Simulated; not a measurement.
## Energy profile

The step: AlH₃O₃ ([OH][Al]([OH])[OH]) + CH₅N ([CH3][NH2]) → CH₆AlNO₂ ([CH3][NH][Al]([OH])[OH]) + H₂O (still joined by a long Al–O bond); bonds formed: O2–H5; dative contacts that become bonds: Al1–N6; bonds broken: H5–N6; bonds weakened to dative contacts: Al1–O2 (atoms numbered as in the saddle structure below).

```xyz
14
angstrom
Al -0.5181 -0.7845 -0.2764
O 0.8775 -0.6322 -1.5785
O -0.1400 -1.8098 1.0300
O -1.8983 -0.9638 -1.2743
H 0.8127 0.3651 -1.1245
N 0.0457 0.9762 0.0388
C 0.7808 1.3811 1.2296
H 0.5986 -0.6290 -2.4988
H -0.1928 -2.7613 0.9981
H -2.7384 -1.2845 -0.9560
H -0.5926 1.7049 -0.2527
H 0.1236 1.5914 2.0808
H 1.3918 2.2715 1.0475
H 1.4496 0.5750 1.5366
```

Electronic energies by CCSD(T) at an estimated basis limit (MP2 extrapolated from triple and quadruple zeta, plus CCSD(T) − MP2 in triple zeta), on PBE0-D4/def2-TZVP structures; CH$_{8}$AlNO$_{3}$, singlet; no counterpoise correction. Program: an electronic-structure code. Basis: def2-TZVPP and def2-QZVPP. Cores are frozen in the correlated methods. Extrapolation: Hartree–Fock as exp(−7.88 √X), correlation as X^−2.97.

**Question.** Give the profile in kJ/mol, counted from the separated reactants. (To be estimated.)

**Answer.** The calculation gives:
| point | kJ/mol |
| --- | --- |
| separated: AlH$_{3}$O$_{3}$ (linked as [OH][Al]([OH])[OH]; Al1, O2, O3, O4, H8, H9, H10; singlet) + CH$_{5}$N (linked as [CH3][NH2]; H5, N6, C7, H11, H12, H13, H14; singlet) | 0.0 |
| start structure | -140.7 |
| saddle | -15.3 |
| end structure | -30.9 |
| separated: CH$_{6}$AlNO$_{2}$ (linked as [CH3][NH][Al]([OH])[OH]; Al1, O3, O4, N6, C7, H9, H10, H11, H12, H13, H14; singlet) + H$_{2}$O (O2, H5, H8; singlet) | 50.0 |
The saddle lies below the separated reactants: the barrier is submerged.

T1 diagnostic: at most 0.013.

For scale, one of the runs: CCSD(T)/def2-TZVPP, 309 basis functions, launched by `dft run in.yaml --threads 8 --pin off --events-out ev --progress --plain --max-ram 19148MiB`. The run took 5.9 min on 8 CPU threads of an Intel Xeon (shared host), with 12 GiB of host memory at its peak.
